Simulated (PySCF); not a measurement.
## Working out the ionisation energy of At

At [Xe] 4f14 5d10 6s2 6p5 (2P) → At+ [Xe] 4f14 5d10 6s2 6p4 (3P). Computed with PySCF 2.14 in def2-SVP with the def2 core potential (60 electrons), with scalar relativity through the core potential. Frozen: 5s2 5p6 5d10. Energies in hartree (1 hartree = 27.21139 eV):

```
            part   At (lower)  At+ (upper)
             UHF  -261.353380  -261.021712
CCSD correlation    -0.077104    -0.058696
             (T)    -0.000608    -0.000488
```

Problem. What does Hartree-Fock give?

Solution. (-261.021712) − (-261.353380) = 0.331668 hartree = 9.025 eV.

Problem. What do CCSD and CCSD(T) give?

Solution. The CCSD correlation energies differ by 0.018408 hartree = 0.501 eV and the triples by 0.000120 hartree = 0.003 eV, so CCSD gives 9.526 eV and CCSD(T) 9.529 eV.

Reference: 9.318 eV (measured; NIST Atomic Spectra Database, ionization energies), between the lowest levels; spin-orbit coupling is absent from the calculation.

A double-zeta basis recovers only part of the correlation energy.

What remains against the reference includes basis incompleteness, the frozen core and higher excitations.

Of two of the runs behind this (PySCF), the shorter took 0.19 s of wall time and the longer 0.2 s, on one thread of Arm Neoverse N1. The hosts were shared with other jobs, which can slow a run. Work shared with other runs, such as the integrals, isn't counted.
